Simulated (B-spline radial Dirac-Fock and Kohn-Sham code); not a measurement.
## How the binding energies of Np²⁵⁺ add up

System: neptunium as Np²⁵⁺, 1s2 2s2 2p6 3s2 3p6 3d10 4s2 4p6 4d10 4f14 5s2 5p6; nuclear rms radius 5.7436 fm (A = 237).

The computed values come from a radial atomic solver: relaxed Dirac-Fock hole states (ΔSCF) with Breit and QED corrections and a finite nucleus. Correlation energy is missing from these numbers. Energies are counted from the vacuum level.

All terms are in eV, carry their sign (relaxation lowers the binding energy) and add up to the binding energy; ⟨r⟩ is the mean radius of the orbital in the initial state.

| subshell | −ε (Koopmans) | relaxation | Gaunt | retardation | QED | binding energy | ⟨r⟩ (bohr) |
| --- | --- | --- | --- | --- | --- | --- | --- |
| K (1s) | 120177.1 | -92.15 | -552.52 | 53.59 | -266.11 | 119319.9 | 0.013 |
| L1 (2s) | 23243.3 | -50.22 | -67.68 | 5.29 | -44.33 | 23086.4 | 0.056 |
| L2 (2p1/2) | 22417.9 | -56.02 | -113.70 | 10.75 | -3.68 | 22255.2 | 0.045 |
| L3 (2p3/2) | 18373.4 | -49.84 | -71.75 | 17.13 | -5.82 | 18263.1 | 0.055 |
| M1 (3s) | 6435.5 | -23.87 | -13.69 | 1.10 | -10.45 | 6388.6 | 0.145 |
| M2 (3p1/2) | 6061.4 | -25.41 | -22.88 | 1.80 | -1.18 | 6013.8 | 0.136 |
| M3 (3p3/2) | 5115.5 | -22.16 | -14.02 | 3.53 | -1.57 | 5081.3 | 0.154 |
| M4 (3d3/2) | 4528.1 | -25.70 | -10.39 | 1.05 | 0.72 | 4493.7 | 0.133 |
| M5 (3d5/2) | 4338.6 | -24.62 | -7.37 | 1.14 | 0.25 | 4308.0 | 0.139 |
| N1 (4s) | 2141.5 | -6.60 | -3.41 | 0.30 | -2.81 | 2129.0 | 0.313 |
| N2 (4p1/2) | 1970.6 | -6.76 | -5.66 | 0.45 | -0.25 | 1958.4 | 0.311 |
| N3 (4p3/2) | 1717.1 | -5.35 | -3.23 | 0.90 | -0.37 | 1709.0 | 0.345 |
| N4 (4d3/2) | 1443.6 | -5.71 | -1.98 | 0.19 | 0.22 | 1436.3 | 0.342 |
| N5 (4d5/2) | 1396.4 | -5.30 | -1.25 | 0.22 | 0.10 | 1390.2 | 0.352 |
| N6 (4f5/2) | 1039.4 | -6.10 | -0.24 | -0.04 | 0.20 | 1033.2 | 0.337 |
| N7 (4f7/2) | 1027.0 | -5.87 | 0.10 | -0.04 | 0.15 | 1021.3 | 0.342 |
| O1 (5s) | 912.6 | -0.76 | -1.02 | 0.09 | -0.80 | 910.1 | 0.623 |
| O2 (5p1/2) | 835.6 | -0.79 | -1.57 | 0.12 | -0.06 | 833.3 | 0.638 |
| O3 (5p3/2) | 763.4 | -0.59 | -0.92 | 0.27 | -0.10 | 762.0 | 0.694 |

For the deepest level, K (1s), the Breit terms make up -0.418 % of the binding energy, QED -0.223 % and orbital relaxation -0.077 %.

Spin-orbit splittings: 2p 3992.1 eV, 3p 932.5 eV, 3d 185.8 eV, 4p 249.3 eV, 4d 46.11 eV, 4f 11.88 eV, 5p 71.24 eV.

Going to the tabulated ground configuration of the next ion removes an electron from O3 (5p3/2), computed at 762.0 eV. NIST lists 770 ± 40 eV as the ionisation energy of this species (theoretical), +7.97 eV from the computed value, within the stated uncertainty.
